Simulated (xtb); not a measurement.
xtb input (GFN2-xTB):

```bash
xtb mol.xyz --gfn 2 --ohess tight --chrg 0 --uhf 0
```
mol.xyz:
```
3

Sr     0.00862707    -0.02494898    -0.00100192
Cl     1.75186255     0.41757753    -1.74099827
Cl    -1.76805433    -0.41297269     1.72050017
```

Output:

```
-----------------------------------------------------------
     |                   =====================                   |
     |                           x T B                           |
     |                   =====================                   |
     |                         S. Grimme                         |
     |          Mulliken Center for Theoretical Chemistry        |
     |                    University of Bonn                     |
      -----------------------------------------------------------

   xtb is free software: you can redistribute it and/or modify it under
   the terms of the GNU Lesser General Public License as published by
   the Free Software Foundation, either version 3 of the License, or
   (at your option) any later version.

   xtb is distributed in the hope that it will be useful,
   but WITHOUT ANY WARRANTY; without even the implied warranty of
   MERCHANTABILITY or FITNESS FOR A PARTICULAR PURPOSE.  See the
   GNU Lesser General Public License for more details.

   Cite this work as:
   * C. Bannwarth, E. Caldeweyher, S. Ehlert, A. Hansen, P. Pracht,
     J. Seibert, S. Spicher, S. Grimme, WIREs Comput. Mol. Sci., 2020, 11,
     e01493. DOI: 10.1002/wcms.1493

   for GFN2-xTB:
   * C. Bannwarth, S. Ehlert and S. Grimme., J. Chem. Theory Comput., 2019,
     15, 1652-1671. DOI: 10.1021/acs.jctc.8b01176
   for GFN1-xTB:
   * S. Grimme, C. Bannwarth, P. Shushkov, J. Chem. Theory Comput., 2017,
     13, 1989-2009. DOI: 10.1021/acs.jctc.7b00118
   for GFN0-xTB:
   * P. Pracht, E. Caldeweyher, S. Ehlert, S. Grimme, ChemRxiv, 2019, preprint.
     DOI: 10.26434/chemrxiv.8326202.v1
   for GFN-FF:
   * S. Spicher and S. Grimme, Angew. Chem. Int. Ed., 2020, 59, 15665-15673.
     DOI: 10.1002/anie.202004239

   for ALPB and GBSA implicit solvation:
   * S. Ehlert, M. Stahn, S. Spicher, S. Grimme, J. Chem. Theory Comput.,
     2021, 17, 4250-4261. DOI: 10.1021/acs.jctc.1c00471

   for ddCOSMO and CPCM-X implicit solvation:
   * M. Stahn, S. Ehlert, S. Grimme, J. Phys. Chem. A,
     2023, XX, XXXX-XXXX. DOI: 10.1021/acs.jpca.3c04382

   for DFT-D4:
   * E. Caldeweyher, C. Bannwarth and S. Grimme, J. Chem. Phys., 2017,
     147, 034112. DOI: 10.1063/1.4993215
   * E. Caldeweyher, S. Ehlert, A. Hansen, H. Neugebauer, S. Spicher,
     C. Bannwarth and S. Grimme, J. Chem. Phys., 2019, 150, 154122.
     DOI: 10.1063/1.5090222
   * E. Caldeweyher, J.-M. Mewes, S. Ehlert and S. Grimme, Phys. Chem. Chem. Phys.
     2020, 22, 8499-8512. DOI: 10.1039/D0CP00502A

   for sTDA-xTB:
   * S. Grimme and C. Bannwarth, J. Chem. Phys., 2016, 145, 054103.
     DOI: 10.1063/1.4959605

   in the mass-spec context:
   * V. Asgeirsson, C. Bauer and S. Grimme, Chem. Sci., 2017, 8, 4879.
[...]
  q+dip:       -2.998      -2.172       5.694       9.050       2.135      -2.696
   full:       -3.258      -2.360       6.187       9.834       2.320      -2.929

           -------------------------------------------------
          |                Geometry Summary                 |
           -------------------------------------------------

      molecular mass/u    :      158.5225196
   center of mass at/Å    :        0.0011469      -0.0127597      -0.0051381
  moments of inertia/u·Å² :        0.4338731E-01   0.4442538E+03   0.4442972E+03
rotational constants/cm⁻¹ :        0.3885383E+03   0.3794595E-01   0.3794225E-01

 * 2 selected distances

     #   Z          #   Z                                           value/Å
     1  38 Sr       2  17 Cl                                      2.5024564 (min)
     1  38 Sr       3  17 Cl                                      2.5041425 (max)

 * 1 distinct bonds (by element types)

   Z      Z             #   av. dist./Å        max./Å        min./Å
  17 Cl  38 Sr          2     2.5032995     2.5041425     2.5024564

           -------------------------------------------------
          |               Frequency Printout                |
           -------------------------------------------------
 projected vibrational frequencies (cm⁻¹)
eigval :       -0.00    -0.00    -0.00     0.00     0.00     0.00
eigval :      -32.91   189.05   252.18
 reduced masses (amu)
   1: 41.32   2: 61.10   3: 57.84   4: 40.85   5: 63.25   6: 58.18   7: 58.78   8: 35.46
   9: 58.78
 IR intensities (km·mol⁻¹)
   1:  2.67   2:  0.31   3:  0.29   4:  1.45   5:  2.40   6:  0.00   7:  7.15   8:  0.01
   9: 25.54
 Raman intensities (Ä⁴*amu⁻¹)
   1:  0.00   2:  0.00   3:  0.00   4:  0.00   5:  0.00   6:  0.00   7:  0.00   8:  0.00
   9:  0.00
 output can be read by thermo (or use thermo option).
 writing <g98.out> molden fake output.
 recommended (thermochemical) frequency scaling factor: 1.0
           -------------------------------------------------
          |             Thermodynamic Functions             |
           -------------------------------------------------

din symmetry found (for desy threshold:  0.10E+00) used in thermo

          ...................................................
          :                      SETUP                      :
          :.................................................:
          :  # frequencies                           2      :
          :  # imaginary freq.                       1      :
          :  linear?                             false      :
          :  only rotor calc.                    false      :
          :  symmetry                              din      :
          :  rotational number                       1      :
          :  scaling factor                  1.0000000      :
          :  rotor cutoff                   50.0000000 cm⁻¹ :
          :  imag. cutoff                  -20.0000000 cm⁻¹ :
          :.................................................:

    mode    ω/cm⁻¹     T·S(HO)/kcal·mol⁻¹    T·S(FR)/kcal·mol⁻¹   T·S(vib)
   ------------------------------------------------------------------------
Note: The following floating-point exceptions are signalling: IEEE_UNDERFLOW_FLAG IEEE_DENORMAL
normal termination of xtb
       1    189.05    -0.66699 ( 99.51%)    -0.66246 (  0.49%)    -0.66696
       2    252.18    -0.51141 ( 99.85%)    -0.57712 (  0.15%)    -0.51151
   ------------------------------------------------------------------------

   temp. (K)  partition function   enthalpy   heat capacity  entropy
                                   cal/mol     cal/K/mol   cal/K/mol   J/K/mol
 298.15  VIB   2.37                  666.122      3.609      3.953
         ROT  0.707E+04              888.752      2.981     20.595
         INT  0.168E+05             1554.874      6.590     24.548
         TR   0.193E+28             1481.254      4.968     41.073
         TOT                        3036.1283    11.5578    65.6204   274.5558

       T/K    H(0)-H(T)+PV         H(T)/Eh          T*S/Eh         G(T)/Eh
   ------------------------------------------------------------------------
    298.15    0.483838E-02    0.584359E-02    0.311784E-01   -0.253348E-01
   ------------------------------------------------------------------------

         :::::::::::::::::::::::::::::::::::::::::::::::::::::
         ::                  THERMODYNAMIC                  ::
         :::::::::::::::::::::::::::::::::::::::::::::::::::::
         :: total free energy          -9.702606786207 Eh   ::
         ::.................................................::
         :: total energy               -9.677271999915 Eh   ::
         :: zero point energy           0.001005211583 Eh   ::
         :: G(RRHO) w/o ZPVE           -0.026339997875 Eh   ::
         :: G(RRHO) contrib.           -0.025334786292 Eh   ::
         :::::::::::::::::::::::::::::::::::::::::::::::::::::
imag cut-off (cm-1) :    5.00
 found            1  significant imaginary frequency
 writing imag mode distorted coords to xtbhess.xyz
 for further optimization.

optimized geometry written to: xtbopt.xyz

           -------------------------------------------------
          | TOTAL ENERGY               -9.677271999915 Eh   |
          | TOTAL ENTHALPY             -9.671428409939 Eh   |
          | TOTAL FREE ENERGY          -9.702606786207 Eh   |
          | GRADIENT NORM               0.000379037417 Eh/α |
          | HOMO-LUMO GAP               1.902813287152 eV   |
           -------------------------------------------------

------------------------------------------------------------------------
------------------------------------------------------------------------
 total:
 SCF:
 ANC optimizer:
 analytical hessian:
```
